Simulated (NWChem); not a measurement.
C2H9BO; SMILES of its parts BC.CO

```xyz
13

B      0.7421    -0.7892    -0.3190
H      0.8830    -0.5341    -1.5072
H      1.7786    -1.1142     0.2446
C     -0.5447    -1.6648     0.0656
H     -0.7230    -1.7513     1.1537
H     -0.3673    -2.6945    -0.2898
H     -1.4889    -1.3406    -0.4062
C     -0.5372     1.5463    -0.1759
O      0.5313     0.7474     0.3205
H     -1.5146     1.0930     0.0454
H     -0.4011     1.5994    -1.2622
H     -0.4713     2.5547     0.2564
H      0.4791     0.6618     1.2814
```
Atoms are numbered in this order, from 1.

Coordinates come from a PBE0/def2-SVP optimisation.

### Question
Give the principal values of the shielding tensors (ppm) of B1, C4, C8, O9 from PBE/pcSseg-1, GIAO (NWChem), with their diamagnetic and paramagnetic parts as GIAO splits them.

### Answer
| atom | σ11 | σ22 | σ33 | isotropic | diamagnetic | paramagnetic |
|---|---|---|---|---|---|---|
| B1 | 57.3 | 76.2 | 130.6 | 88.0 | 191.8 | -103.8 |
| C4 | 165.0 | 177.2 | 189.3 | 177.2 | 250.7 | -73.5 |
| C8 | 91.1 | 99.8 | 179.2 | 123.4 | 248.5 | -125.1 |
| O9 | 236.5 | 261.6 | 365.7 | 287.9 | 389.6 | -101.7 |
